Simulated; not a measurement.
One geometry of Ti(SMe)F3 (CH₃F₃STi), several levels of theory.

```yaml
crystal:
  periodic: [false, false, false]
  atoms:
    - {symbol: Ti, position_ang: [-0.382070, 0.819844, -1.190118]}
    - {symbol: S, position_ang: [-0.528597, 0.836520, 1.055955]}
    - {symbol: C, position_ang: [0.342956, -0.760195, 1.269658]}
    - {symbol: H, position_ang: [-0.236845, -1.583912, 0.830301]}
    - {symbol: H, position_ang: [0.442138, -0.929028, 2.350472]}
    - {symbol: H, position_ang: [1.346992, -0.723355, 0.823587]}
    - {symbol: F, position_ang: [1.302805, 0.728758, -1.604128]}
    - {symbol: F, position_ang: [-1.146384, 2.249312, -1.784844]}
    - {symbol: F, position_ang: [-1.140985, -0.637944, -1.750872]}
basis:
  gaussian: {orbitals: 6-31G}
hamiltonian: {xc: hf}
scf: {omitted_lower_state_checks: [starts]}
output: {orbitals: {seedname: orbitals}}
```

The file start.molden holds the orbitals of an earlier run on this structure, at another level or in another basis.

```sh
$ dft run in.yaml --threads 2 --pin off --events-out ev --progress --plain --max-ram 20480MiB --backend cpu
```

Shortened log:

```
Functional definition: HF
992 factors; integrals over basis functions are off by at most 3.3e-4 eV
mean field evaluation 1: about -43091.1025 eV, gradient 6.1e1 eV
mean field evaluation 2: about -43091.1080 eV, gradient 6.1e1 eV
mean field evaluation 4: about -43100.0003 eV, gradient 6.1e0 eV
mean field evaluation 8: about -43100.1053 eV, gradient 6.5e-1 eV
mean field -43100.11215240 eV, -1583.8999072956 hartree, gradient 2.8e-5 eV, S^2 0.000000; 0 other end points of the search recorded, 0 dependent functions left out
reference -43100.11215240 eV, -1583.8999072956 hartree; 37, 37 occupied and 47, 47 virtual orbitals, 992 factors
Total energy: -43100.11215240 eV, -1583.8999072956 hartree
Checks for a lower state left out: starts
```

It took 1 s on 2 threads of AMD EPYC 7R13 on a shared host.

As the first input, with `gaussian: {orbitals: def2-TZVP, initial_orbitals: start.molden}`, `hamiltonian: {xc: r2scan, dispersion: d4}` (abridged; 6.5 s):

```
Functional definition: r2SCAN
mean field -43193.80805832 eV, -1587.3431683286 hartree, gradient 9.2e-6 eV, S^2 0.000000
Total energy: -43193.86087265 eV, -1587.3451092195 hartree
Checks for a lower state left out: starts
```

The first input with `gaussian: {orbitals: def2-TZVP, initial_orbitals: start.molden}`, `hamiltonian: {xc: pbe0, dispersion: d4}` (abridged; 5.5 s):

```
Functional definition: PBE0
mean field -43180.34823639 eV, -1586.8485289962 hartree, gradient 1.4e-5 eV, S^2 0.000000
Total energy: -43180.53647291 eV, -1586.8554465606 hartree
Checks for a lower state left out: starts
```

As the first input, with `gaussian: {orbitals: def2-TZVP, initial_orbitals: start.molden}`, `hamiltonian: {xc: {name: B3LYP}, dispersion: d4}` (abridged; 5.5 s):

```
Functional definition: B3LYP
mean field -43199.84455244 eV, -1587.5650053957 hartree, gradient 2.1e-5 eV, S^2 0.000000
Total energy: -43200.20378947 eV, -1587.5782071131 hartree
Checks for a lower state left out: starts
```

First input, but with `gaussian: {orbitals: def2-TZVP, initial_orbitals: start.molden}` (abridged; 3.8 s):

```
Functional definition: HF
mean field -43110.01139251 eV, -1584.2636976595 hartree, gradient 1.6e-5 eV, S^2 0.000000
Total energy: -43110.01139251 eV, -1584.2636976595 hartree
Checks for a lower state left out: starts
```

The first input with `gaussian: {orbitals: def2-SVP, initial_orbitals: start.molden}`, `hamiltonian: {xc: pbe0, dispersion: d4}` (abridged; 2.6 s):

```
Functional definition: PBE0
mean field -43162.17581514 eV, -1586.1807048329 hartree, gradient 2.5e-5 eV, S^2 0.000000
Total energy: -43162.36408521 eV, -1586.1876236304 hartree
Checks for a lower state left out: starts
```

As the first input, with `gaussian: {orbitals: def2-SVP, initial_orbitals: start.molden}`, `correlation: {method: ccsd_t}` and without the key `hamiltonian` (abridged; 1.5 s, on the card):

```
Functional definition: HF
mean field -43091.25611847 eV, -1583.5744540514 hartree, gradient 3.0e-6 eV, S^2 0.000000
14 core orbitals not correlated: weight in the atoms' cores, before any rotation towards them, 1.000 or more for the frozen orbitals, at most 0.000 for the correlated occupied ones
second order -31.49563993 eV of doubles, -0.00000000 eV of singles
cycle   1  -30.50084629 eV  change    9.9e-1 eV  update   2.6e-1
cycle   2  -31.68123538 eV  change    -1.2e0 eV  update   1.8e-1
cycle   3  -31.93796938 eV  change   -2.6e-1 eV  update   4.8e-2
cycle   4  -31.96117139 eV  change   -2.3e-2 eV  update   1.5e-2
cycle   5  -31.94792937 eV  change    1.3e-2 eV  update   7.0e-3
cycle   6  -31.94027640 eV  change    7.7e-3 eV  update   3.4e-3
cycle   7  -31.94248043 eV  change   -2.2e-3 eV  update   2.1e-3
cycle   8  -31.94287427 eV  change   -3.9e-4 eV  update   9.2e-4
cycle   9  -31.94283911 eV  change    3.5e-5 eV  update   4.3e-4
cycle  10  -31.94330665 eV  change   -4.7e-4 eV  update   1.9e-4
cycle  11  -31.94307841 eV  change    2.3e-4 eV  update   9.7e-5
cycle  12  -31.94298609 eV  change    9.2e-5 eV  update   3.5e-5
cycle  13  -31.94301643 eV  change   -3.0e-5 eV  update   1.3e-5
perturbative correction -1.22173225 eV, -0.0448978321 hartree
Total energy: -43124.42086715 eV, -1584.7932360856 hartree
Checks for a lower state left out: starts
```

Geometry: PBE0-D4/def2-SVP.

The 6-31G sets use Cartesian d functions. B3LYP takes the VWN-RPA correlation. Correlated methods freeze 14 core orbitals; core or outer-core shells of Ti are correlated, in sets that lack core-valence functions.
